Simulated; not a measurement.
Values are calculated unless marked as measured or tabulated.
Valence configurations of Am (all share [Rn]). Code: a radial shooting solver on a logarithmic mesh with Libxc functionals. Model: Dirac Kohn-Sham, PBE, spin-unpolarised, spherical densities, finite nucleus; open shells fill j = l - 1/2 first; Fermi nuclear charge, rms radius 5.9048 fm. Energies are relative to 5f7 7s2; eigenvalues in eV.

valence          E (eV)  e(5f5/2)  e(5f7/2)  e(6d3/2)  e(7p1/2)  e(7p3/2)
5f7 7s2           0.000    -2.774    -1.639         -         -         -
5f7 6d0.5 7s1.5   1.234    -2.439    -1.308    -1.248         -         -
5f6 6d1 7s2       1.316    -6.016         -    -2.321         -         -
5f7.5 7s1.5       1.441    -1.092    -0.010         -         -         -
5f5 7s2 7p2      11.006   -14.470         -         -    -3.208         -
5f5 7s1 7p3      15.905   -16.014         -         -    -3.908    -2.723
5f6 7s2 7p1       2.433    -8.294         -         -    -2.330         -
5f6.5 7s2 7p0.5   0.660    -5.439    -4.251         -    -1.855         -

NIST lists [Rn] 5f7 7s2 as the ground configuration; this level of theory agrees among the configurations tried. The energies are those of spherical spin-averaged densities, not of single terms. No valid solution was reached for [Rn] 5f7.5 6d1 7s0.5; [Rn] 5f8 7s1.

Time and hardware: 10 timed runs behind this (2 unconverged or failed) lasted 0.23 to 2.4 s of wall time each (median 0.26 s), on one thread of Intel Xeon Platinum 8488C. The hosts were shared with other jobs.
